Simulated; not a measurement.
The numbers below are computed, except where a source is named.
All-electron atom: Pt+ in [Xe] 4f14 5d9. Level of theory: Dirac Kohn-Sham, LDA (Slater exchange, Perdew-Wang correlation), spin-unpolarised, spherical densities, finite nucleus; open shells fill j = l - 1/2 first; Fermi nuclear charge, rms radius 5.427 fm (a radial shooting solver on a logarithmic mesh with Libxc functionals).

Normalised radial functions P(r) = r R(r) (large component), r in bohr:

```
   r/bohr * 5s1/2, o 5d3/2, + 6p1/2 (the largest magnitude, 1.2, reaches the edge; | marks zero, & curves that meet)
 0.003038                             &   *
 0.004832                             &   *
 0.007684                             o+   *
  0.01222                             o+  *
  0.01944                             &+
  0.03091                        *    |o+
  0.04916                      *      |+ o
  0.07819                            &|    o
   0.1244                           + |     o   *
   0.1994                            o+ *
   0.3171              *     o        |   +
   0.5043                         o  +| *
   0.8021                       +     |           o              *
    1.276                             +                 *o
    2.029                             |  *       + o
    3.227                             *    o       +
    5.132                             *o     +
    8.161                             &+
```

5s1/2: eigenvalue -110.08 eV, 4 radial nodes at r = 0.0202, 0.0812, 0.210, 0.490 bohr, <r> = 0.953 bohr, 90 % of the charge inside 1.36 bohr. 5d3/2: eigenvalue -15.393 eV, 2 radial nodes at r = 0.194, 0.566 bohr, <r> = 1.61 bohr, 90 % of the charge inside 2.52 bohr. 6p1/2 (empty): eigenvalue -7.588 eV, 4 radial nodes at r = 0.0680, 0.201, 0.486, 1.26 bohr, <r> = 3.38 bohr, 90 % of the charge inside 5.04 bohr.

The calculation behind this took 0.18 s on one thread (processor not recorded).
